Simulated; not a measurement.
Reactions of C2H6OSe (`C[Se]CO`).

Computed with an electronic-structure code on PBE0-D4/def2-TZVP structures; ΔE is electronic, products minus reactants. CCSD(T)/CBS is the MP2 limit (def2-TZVPP, def2-QZVPP) plus CCSD(T) − MP2 in def2-TZVPP, frozen cores. This one scheme is used for every species. For Ga, Ge, Se outer-core shells are correlated without core-valence functions, which leaves a few kJ/mol of doubt a bond. Scalar relativity is left out up to krypton. Each species was taken in one conformer, which may not be the lowest.

Problem. Order these by ΔE at CCSD(T)/CBS, lowest first. (Estimate.)
A. `C[Se]CO` + `[F][GaH][F]` → `C[Se][Ga]([F])[F]` + CH₃OH
B. `C[Se]CO` + `CC=S` → `C[Se]CC=S` + CH₃OH
C. `C[Se]CO` + GeH₄ → `C[Se][GeH3]` + CH₃OH
D. `C[Se]CO` + `BN` → `BNCO` + `C[SeH]`

Solution. A (-119.7 kJ/mol), C (-79.0 kJ/mol), B (+3.2 kJ/mol), D (+12.7 kJ/mol).

Largest T1 diagnostic: 0.016, for `CC=S`.

Wall-clock times of runs on species here: CCSD(T)/def2-QZVPP single point (4 runs), 18 to 87 s each. They ran on 2 to 4 threads of Arm Neoverse V2 (where recorded). Some shared hosts; development build.
